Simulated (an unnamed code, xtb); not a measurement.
C5H5FP2: 8 structures ranked

8 gas-phase structures of C5H5FP2, from a drawn sample of its isomers (lower ones may exist). Each was relaxed with GFN2-xTB:

A. `CC1=PC=C(F)C=P1`, a singlet
B. `CC1=PC=PC=C1F`, a singlet
C. `CC1=PC=CC(F)=P1`, a singlet
D. `CC1=PC(F)=PC=C1`, a singlet
E. `CC1=CP=CP=C1F`, a singlet
F. `CC1=CP=C(F)P=C1`, a singlet
G. `CC1=PC=C(F)P=C1`, a singlet
H. `CC1=PC(F)=CP=C1`, a singlet

Q: Estimate their order in r2SCAN-D4/def2-SVP energy at these geometries, lowest first.

A: Calculated order at r2SCAN-D4/def2-SVP: B (0.0), A (3.1), E (4.4), H (7.2), C (7.3), G (7.7), D (10.1), F (10.3) kcal/mol. Less than 1 kcal/mol parts H and C; C and G; D and F, so the order within those pairs means little.

Energies above the lowest of each column, in kcal/mol; the last columns are at B3LYP-D3(BJ)/def2-SVP geometries and were run for some of them only (a dash: not run or not comparable):

```tsv
structure	GFN2-xTB	HF/STO-3G	r2SCAN-D4/def2-SVP	B3LYP-D3(BJ)/def2-SVP	CCSD(T)/def2-SVP + ΔMP2/def2-TZVPP
B	0.0	0.8	0.0	0.0	0.0
A	1.4	3.1	3.1	2.7	2.5
E	1.6	1.3	4.4	4.0	3.7
H	0.7	0.0	7.2	6.2	6.3
C	4.3	4.3	7.3	6.8	–
G	1.0	0.0	7.7	6.5	6.6
D	4.6	3.1	10.1	–	–
F	3.3	2.5	10.3	–	–
```

CCSD(T)/def2-SVP + ΔMP2/def2-TZVPP puts B lowest of those it was run on; HF/STO-3G picks H. Frequencies (GFN2-xTB) were run for A, B, E, G, H alone. ΔMP2 is the change of the MP2 energy from the smaller to the larger basis.

Over these structures GFN2-xTB departs from r2SCAN-D4/def2-SVP by 2.3 kcal/mol on average once a common shift is removed. The r2SCAN-D4/def2-SVP energy: about 2.2 s on a shared host. (unnamed code, xtb 6.7.1.)

Hardware for the timed runs behind this: 4 threads of Arm Neoverse V1. The machines were shared, and the unnamed code was a development build.
